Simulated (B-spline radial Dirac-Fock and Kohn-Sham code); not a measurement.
# Cross section and asymmetry of the 6s subshell of Pa

System: the Pa atom in the configuration [Rn] 5f3 7s2 (an excited configuration). The computed 6s threshold is 50.10 eV; without correlation, outer thresholds are uncertain by 1 to 2 eV. With an open shell the threshold is an average over the terms of the final ion.

Input file task.json (cfg lists n, l and occupation; rrms is the nuclear radius in fm):

```json
{"items": [{
  "Z": 91,
  "q": 0,
  "cfg": [[1, 0, 2], [2, 0, 2], [2, 1, 6], [3, 0, 2], [3, 1, 6], [3, 2, 10], [4, 0, 2], [4, 1, 6], [4, 2, 10], [4, 3, 14], [5, 0, 2], [5, 1, 6], [5, 2, 10], [5, 3, 3], [6, 0, 2], [6, 1, 6], [7, 0, 2]],
  "A": 231,
  "rrms": 5.6995,
  "do": ["binding", "quiet", "photo", "scan"],
  "hv": [21.22, 68.2, 145.0, 193.0, 261.0, 1253.6, 1420.0, 1486.9, 2984.4, 6390.0, 8440.0, 9251.7, 12000, 12700.0, 59318.2, 200000]
}]}
```

Command: `python xray_run.py task.json out`

Level of theory: Dirac-Hartree-Slater photoionisation with all multipoles and Dirac-Fock thresholds; a radial atomic solver. Interchannel coupling and autoionising resonances are not included, so magnitudes near threshold are approximate.

Question: How do σ and β run from threshold to 400 eV kinetic energy?

Answer: The cross section shows no minimum in this range. It is largest at the lowest energy, 0.349 Mb. β ranges from -0.89 (at 27.4 eV) to 1.38.

| kinetic energy (eV) | σ (Mb) | β |
| --- | --- | --- |
| 1.5 | 0.349 | -0.04 |
| 2.3 | 0.329 | -0.09 |
| 3.7 | 0.300 | -0.16 |
| 5.7 | 0.260 | -0.27 |
| 9.0 | 0.210 | -0.44 |
| 14.0 | 0.157 | -0.66 |
| 21.9 | 0.113 | -0.85 |
| 34.2 | 0.0808 | -0.83 |
| 53.5 | 0.0597 | -0.46 |
| 83.7 | 0.0458 | 0.12 |
| 130.9 | 0.0345 | 0.65 |
| 204.6 | 0.0238 | 1.03 |
| 319.9 | 0.0151 | 1.28 |
